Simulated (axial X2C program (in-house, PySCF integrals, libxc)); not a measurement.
# Worked dissociation energy of DbN⁺: PBE0, spin-free

All values were computed with an in-house all-electron X2C program for linear molecules (integrals from PySCF). Spin-free means the one-electron spin-free X2C Hamiltonian. Basis: Db dyall-v3z [15s16p12d9f2g], N dyall-v3z [6s6p2d1f] (cores contracted in-house); Gaussian nuclei, density fitting, unrestricted open shells. Masses: Db 268 u (mass number), N 14.003 u.

Molecular state: M_S = 1/2, Λ = 0 (beyond evenly filled blocks: σα).

```
E(Db+) (2M_S = 2, M_L = 0) : -39521.493407 hartree
E(N) (2M_S = 3, M_L = 0)   : -54.576307 hartree
E(DbN⁺) at Re              : -39576.244918 hartree
ωe                         : 1070.4 cm⁻¹
```

**Question.** Work out De and D0.

**Answer.** De = -39521.493407 + (-54.576307) − (-39576.244918) = 0.17520 hartree = 4.768 eV. The zero-point energy is ωe/2 = 535 cm⁻¹ = 0.066 eV, so D0 = 4.701 eV.

Occupations by symmetry block were frozen at the best pattern of an incomplete PBE0 search. Dissociation energies refer to the lowest single-determinant-based atoms at the same level and basis.

Each atomic determinant is the lowest at this level and need not be a pure term. Totals compare only within one Hamiltonian and basis.

Time and hardware: the calculation behind this (2 atoms in its input) took 13 s on one thread of Arm Neoverse N1. The host was shared with other jobs, which can slow a run.
